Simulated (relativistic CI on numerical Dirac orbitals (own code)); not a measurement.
**Hyperfine structure of Pa⁴²⁺, mass number 231**

Method of calculation: Dirac-Coulomb-Breit CI, orbitals from a KLI potential per configuration, model QED, unscaled Slater integrals (own radial code, finite nucleus).

Configurations in the expansion (outside the closed core [Ar] 3d10): 4s2 4p6 4d10 4f3, 4s2 4p6 4d9 4f4, 4s2 4p6 4d10 4f2 5s, 4s2 4p5 4d10 4f4, 4s2 4p6 4d10 4f2 5p, 4s2 4p6 4d10 4f 5s2, 4s 4p6 4d10 4f4, 4s2 4p6 4d10 4f 5s 5p, 4s2 4p6 4d10 4f2 5d, 4s2 4p6 4d9 4f3 5s, 4s2 4p6 4d9 4f2 5s2, 4s2 4p6 4d10 4f2 6s, 4s 4p6 4d10 4f2 5s2. Levels of other configurations are missing.

Nuclear spin I = 3/2, μ = 1.99 μN, Q = -1.72 b (tables of Stone and Pyykkö). The electronic factors are computed for point nuclear moments, without core polarisation or the Bohr-Weisskopf and QED corrections.

```csv
Level,E (eV),A (MHz),B (MHz)
4s2 4p6 4d10 4f3 4I°_9/2,0.0000,15660,-3240
4s2 4p6 4d10 4f3 4I°_11/2,11.6818,12070,-6610
4s2 4p6 4d10 4f3 4I°_13/2,17.5506,11610,-17600
4s2 4p6 4d10 4f3 4F°_5/2,18.3754,11630,13300
4s2 4p6 4d10 4f3 2G°_7/2,18.7229,11960,14600
4s2 4p6 4d10 4f3 4G°_7/2,21.7948,9976,-7370
4s2 4p6 4d10 4f3 4D°_1/2,24.4011,31710,
```

Levels with J = 0, under 50 % of one LS term, or S terms without an open s electron are left out. Small factors come from cancelling terms and can be off by tens of per cent or more.

At this charge energies of transitions that change n are usually good to better than 1 %, and those within a shell (Δn = 0) to a few per cent.

Q: Give the hyperfine levels of 4s2 4p6 4d10 4f3 4I°_9/2 relative to its centre of gravity.

A: With K = F(F + 1) − I(I + 1) − J(J + 1), E = AK/2 + B[¾K(K + 1) − I(I + 1)J(J + 1)]/[2I(2I − 1)J(2J − 1)]: F = 3: -130700, F = 4: -65900, F = 5: 13100, F = 6: 104900 MHz.

LS names give the leading component of a level, which can be under half, so a name can repeat, a term be missing and a line seem to break the LS rules.

Timing: the calculation behind this needed 1.4 s of wall time on one thread (processor not recorded).
